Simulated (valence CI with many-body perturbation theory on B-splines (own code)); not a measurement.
E1 transitions of Cf¹⁶⁺

Level of theory: configuration interaction combined with many-body perturbation theory (CI+MBPT): four valence electrons over a frozen Dirac-Fock core [Xe] 4f14 5d10, radial functions for each j: 7 s, 7 p, 7 d, 7 f, 4 g, 2 h, with the one-electron correlation potential Σ1, the two-electron term Σ2, the three-electron term Σ3, Breit, model QED; selected CI, second order for the rest, scaled by the run's own slope (own B-spline code, finite nucleus).

No measured spectrum was set against this ion. As an estimate, terms of the open shell hold to a few per cent of their energy, and close levels can change places; configurations with another count of f electrons can be misplaced by thousands of cm⁻¹. Among the levels kept, up to 270 cm⁻¹ of a level comes from second order outside the variational space, and about a tenth of that is noise between levels of different J, which matters for small intervals.

Lines 151 to 200 of 500 in falling wavelength, among levels below 470110 cm⁻¹, chosen from the strongest by gf and those to the six lowest levels. Wavelengths and rates use the calculated energies, so an error of 2000 cm⁻¹ moves a line at 43.51 nm by 0.87 % and its rate by three times that or more. Electric multipoles are in the length gauge, E1 and E2 with the static RPA response of the core. Weak lines are less certain than strong ones. Lines between different terms over intervals too small for the method are left out, as are lines whose strength nearly cancels. Where a level lies close to another of its J and parity, the split of strength between their lines is uncertain. The highest levels of a list are the least certain.

Levels are named by their leading jj configuration (3d3/2^4 stands for four electrons in 3d with j = 3/2), which in mixed levels can hold well under half, so a name can repeat and another be missing. Letters in brackets count levels of one name in rising energy.

```
λ vac (nm)                           Upper                   Lower   A (s⁻¹)  log gf  Branch %
     43.51          (5f7/2^2 6s 6p1/2) J=5      (5f7/2^2 6s^2) J=4  8.57e+07   -1.57       5.1
     43.50          (5f5/2 6s 6p1/2^2) J=3  (5f5/2 6s^2 6p1/2) J=3  7.80e+08   -0.81      29.2
     43.48  (5f5/2 5f7/2 6s 6p1/2) J=4 [e]  (5f5/2 5f7/2 6s^2) J=3  2.88e+08   -1.13      22.2
     43.42      (5f5/2 5f7/2^2 6s) J=6 [c]      (5f7/2^2 6s^2) J=6  4.33e+08   -0.80      73.5
     43.39      (5f5/2 5f7/2 6s 6p1/2) J=0  (5f5/2 5f7/2 6s^2) J=1  2.18e+09   -1.21     100.0
     43.38      (5f5/2^2 5f7/2 6s) J=4 [b]  (5f5/2 5f7/2 6s^2) J=4  1.21e+08   -1.51      14.5
     43.36  (5f5/2 5f7/2 6s 6p1/2) J=5 [c]  (5f5/2 5f7/2 6s^2) J=6  9.91e+08   -0.51      61.1
     43.28  (5f5/2 5f7/2 6s 6p1/2) J=5 [a]      (5f5/2^2 6s^2) J=4  7.14e+08   -0.66      67.6
     43.26  (5f5/2 5f7/2 6s 6p1/2) J=4 [a]      (5f5/2^2 6s^2) J=4  3.71e+07   -2.03       7.7
     43.16  (5f5/2 5f7/2 6s 6p1/2) J=3 [a]  (5f5/2 6s^2 6p1/2) J=2  2.11e+08   -1.39      17.9
     43.16  (5f5/2 5f7/2 6s 6p1/2) J=2 [f]  (5f5/2 5f7/2 6s^2) J=1  8.11e+08   -0.95      94.3
     43.14          (5f5/2 6s 6p1/2^2) J=2  (5f5/2 6s^2 6p1/2) J=3  1.22e+09   -0.77      59.0
     43.09                (5f5/2^3 6s) J=1      (5f5/2^2 6s^2) J=2  5.10e+08   -1.37      54.5
     43.04      (5f7/2^2 6s 6p1/2) J=4 [a]  (5f5/2 5f7/2 6s^2) J=4  7.77e+08   -0.71      67.0
     43.01      (5f5/2 5f7/2^2 6s) J=5 [c]      (5f7/2^2 6s^2) J=4  9.48e+08   -0.54      75.5
     42.97      (5f5/2 5f7/2^2 6s) J=3 [b]      (5f7/2^2 6s^2) J=4  3.08e+08   -1.22      34.1
     42.95      (5f5/2 5f7/2^2 6s) J=7 [c]      (5f7/2^2 6s^2) J=6  9.71e+08   -0.40      99.0
     42.95      (5f7/2^2 6s 6p1/2) J=1 [b]      (5f7/2^2 6s^2) J=0  2.41e+09   -0.70      84.6
     42.93      (5f5/2^2 5f7/2 6s) J=4 [a]  (5f5/2 5f7/2 6s^2) J=5  4.48e+08   -0.95      28.6
     42.91  (5f5/2 5f7/2 6s 6p1/2) J=4 [c]  (5f7/2 6s^2 6p1/2) J=4  8.87e+08   -0.66      52.9
     42.91  (5f5/2 5f7/2 6s 6p3/2) J=1 [a]  (5f5/2 6s^2 6p3/2) J=2  6.93e+08   -1.24       4.6
     42.90  (5f5/2 5f7/2 6s 6p3/2) J=4 [f]  (5f7/2 6s^2 6p3/2) J=3  1.58e+08   -1.41       0.8
     42.81      (5f5/2 5f7/2^2 6s) J=6 [d]      (5f7/2^2 6s^2) J=6  1.07e+09   -0.42      98.2
     42.81      (5f5/2 5f7/2^2 6s) J=3 [d]      (5f7/2^2 6s^2) J=2  1.03e+09   -0.70      79.0
     42.81      (5f5/2^2 5f7/2 6s) J=3 [c]  (5f5/2 5f7/2 6s^2) J=4  1.18e+09   -0.64      49.6
     42.77  (5f5/2 5f7/2 6s 6p1/2) J=3 [b]  (5f7/2 6s^2 6p1/2) J=3  4.32e+08   -1.08      16.2
     42.76  (5f5/2 5f7/2 6s 6p1/2) J=6 [d]  (5f5/2 5f7/2 6s^2) J=6  9.79e+08   -0.46      65.4
     42.72      (5f5/2^2 5f7/2 6s) J=2 [a]      (5f5/2^2 6s^2) J=2  2.41e+08   -1.48      45.5
     42.71      (5f5/2^2 6s 6p1/2) J=3 [a]  (5f5/2 6s^2 6p1/2) J=3  1.32e+08   -1.60       5.6
     42.69      (5f7/2 6s 6p1/2 6p3/2) J=4  (5f5/2 6s^2 6p3/2) J=3  1.06e+08   -1.58       1.7
     42.65             (5f5/2^3 6p1/2) J=5        (5f5/2^3 6s) J=4  3.68e+09    0.04      58.3
     42.65  (5f5/2 5f7/2 6s 6p1/2) J=3 [b]  (5f7/2 6s^2 6p1/2) J=4  1.74e+09   -0.48      65.3
     42.65      (5f5/2^2 6s 6p3/2) J=3 [b]  (5f5/2 6s^2 6p3/2) J=3  6.43e+08   -0.91      20.5
     42.65      (5f5/2^2 5f7/2 6s) J=4 [c]  (5f5/2 5f7/2 6s^2) J=4  2.03e+08   -1.30      24.5
     42.60  (5f5/2 5f7/2 6s 6p1/2) J=1 [b]      (5f5/2^2 6s^2) J=0  3.27e+08   -1.57      14.7
     42.60      (5f5/2 5f7/2^2 6s) J=5 [a]  (5f5/2 5f7/2 6s^2) J=6  2.73e+08   -1.09      53.0
     42.57  (5f5/2 5f7/2 6s 6p1/2) J=1 [b]  (5f5/2 5f7/2 6s^2) J=2  5.27e+08   -1.37      23.7
     42.53      (5f5/2 5f7/2^2 6s) J=3 [a]  (5f5/2 5f7/2 6s^2) J=2  6.91e+08   -0.88      58.8
     42.52  (5f5/2 6s 6p1/2 6p3/2) J=2 [b]  (5f5/2 6s^2 6p3/2) J=3  4.18e+08   -1.25       8.9
     42.44      (5f5/2^2 5f7/2 6s) J=5 [b]  (5f5/2 5f7/2 6s^2) J=5  2.14e+08   -1.20      24.8
     42.41  (5f5/2 5f7/2 6s 6p1/2) J=3 [c]  (5f7/2 6s^2 6p1/2) J=4  5.80e+08   -0.96      30.3
     42.36      (5f5/2^2 5f7/2 6s) J=4 [a]  (5f7/2 6s^2 6p1/2) J=3  4.54e+08   -0.96      29.0
     42.30  (5f5/2 5f7/2 6s 6p1/2) J=4 [d]  (5f5/2 5f7/2 6s^2) J=5  4.04e+08   -1.01      21.1
     42.29          (5f7/2^2 6s 6p1/2) J=3      (5f7/2^2 6s^2) J=4  2.17e+09   -0.39      78.3
     42.28  (5f5/2 5f7/2 6s 6p1/2) J=3 [a]  (5f5/2 6s^2 6p1/2) J=3  4.64e+08   -1.06      39.5
     42.26  (5f5/2 5f7/2 6s 6p1/2) J=3 [c]      (5f5/2^2 6s^2) J=2  2.78e+08   -1.28      14.5
     42.24      (5f5/2^2 5f7/2 6s) J=4 [a]  (5f7/2 6s^2 6p1/2) J=4  1.75e+08   -1.38      11.2
     42.15      (5f5/2 5f7/2^2 6s) J=2 [d]      (5f7/2^2 6s^2) J=2  5.34e+08   -1.15      51.0
     42.12  (5f7/2 6s 6p1/2 6p3/2) J=3 [b]  (5f5/2 6s^2 6p3/2) J=2  1.92e+08   -1.45       0.8
     42.12             (5f5/2^3 6p1/2) J=5  (5f5/2^2 6s 6p1/2) J=5  1.07e+08   -1.51       1.7
```

(1) How does gf follow from A for the line at 42.36 nm?

## Answers

(1) gf = 1.4992 × (2J+1)_upper × A / σ², with σ = 236093 cm⁻¹ and 2J+1 = 9: gf = 0.110.

The run behind this took 5.9 min of wall time on one thread of Intel Xeon at 2.3 GHz. The host was shared with other jobs.
